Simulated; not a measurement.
Values are calculated unless marked as measured or tabulated.
The moscovium anion Mc- inside a hard spherical wall (all orbitals vanish at R), configuration held at [Rn] 5f14 6d10 7s2 7p4 and not refilled when levels cross. Level of theory: scalar-relativistic Kohn-Sham, LDA (Slater exchange, VWN5 correlation), spin-polarised, spherical densities, point nucleus; open shells are filled with parallel spins first (spin-orbit coupling, left out, can overturn this in heavy ions) (a radial shooting solver on a logarithmic mesh with Libxc functionals). Eigenvalues in eV for spin up, with the zero of energy where the potential of the charges vanishes at infinity; a dash marks a level that is unbound or too diffuse for the functional's potential to be trusted. A positive occupied level is held by the wall or, in an anion where self-interaction has pushed it up, behind a barrier. The pressure on the wall is -dE/dV.

R (bohr)  E (hartree)  kinetic (hartree)    e(6p)    e(6d)    e(7s)   e(7p)  e(7d, empty)  e(6f, empty)  pressure (GPa)
20        -50632.6820          70657.246  -80.088  -15.987  -13.542   0.411         2.637         3.157        0.000143
12        -50632.6798          70657.256  -79.842  -15.742  -13.301   0.610         4.505         6.174          0.0207
10        -50632.6744          70657.282  -79.505  -15.407  -12.982   0.875         5.583         7.942           0.116
8         -50632.6513          70657.386  -78.607  -14.526  -12.160   1.603         7.651        10.948           0.835
7         -50632.6156          70657.538  -77.679  -13.623  -11.336   2.409         9.582        13.343            2.54
6         -50632.5286          70657.881  -76.120  -12.124   -9.996   3.907        12.881        16.828            8.73
5         -50632.2912          70658.832  -73.363   -9.526   -7.686   6.985        19.188        22.264            36.7
4         -50631.4929          70662.198  -67.620   -4.273   -2.727  14.593        33.444        32.024             216
3.5       -50630.3676          70667.017  -61.944    0.882    2.660  23.162        48.157        40.726             630
2         -50597.3260          70793.281    3.299   72.979   106.75  176.76        254.04        147.45           47800

Timing: 10 timed runs behind this took 0.37 to 0.43 s of wall time each (median 0.4 s), on one thread (processor not recorded).
